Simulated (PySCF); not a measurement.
# Calculated NMR data

Relativity neglected, isolated molecule, equivalent nuclei averaged, single conformer. Geometry: GFN2-xTB; NMR shieldings at PBE0/pcSseg-1/GIAO; PySCF.

Chemical shifts δ = σref − σ; TMS for $^{1}$H (σref 31.72) and $^{13}$C (σref 186.93), all at this level. Where no couplings were computed, multiplicities follow the n + 1 count of equivalent neighbours, and m marks all less simple cases (inequivalent or close neighbours, rings, F or P nearby). Shifts are as computed. Against solution values, carbons near 30 ppm lie about +3 ppm off and those near 130 ppm about +5 ppm. Of 1211 compounds with measured shifts, 218 miss one by over three times the rms of a fit or turn the order of signals round; such compounds aren't used in these exercises.

**1.** `Cc1cnncc1C#N`, C$_{6}$H$_{5}$N$_{3}$. $^{1}$H NMR (500 MHz, computed): δ 9.73 (s, 1H), 9.54 (s, 1H), 2.68 (s, 3H). $^{13}$C{$^{1}$H} NMR (computed): δ 157.1 (CH), 155.5 (CH), 144.6 (C), 120.9 (C), 115.8 (C), 19.3 (CH3).

**2.** SMILES O=CCC1=C[SiH2]C=CO1, C$_{6}$H$_{8}$O$_{2}$Si. $^{1}$H NMR (500 MHz, computed): δ 9.83 (t, 1H), 7.39 (d, 1H), 5.23 (m, 1H), 5.21 (t, 1H), 4.93 (m, 2H), 3.18 (d, 2H). $^{13}$C{$^{1}$H} NMR (computed): δ 199.9 (CH), 164.3 (C), 161.3 (CH), 100.0 (CH), 98.8 (CH), 60.1 (CH2).

Of two timed runs behind this (PBE0/pcSseg-1 NMR shielding; inputs of 14 to 17 atoms), the shorter needed 28 s of wall time and the longer 41 s, on one thread of Intel Xeon 6975P-C (where recorded). Some hosts were shared, so the times are rough.
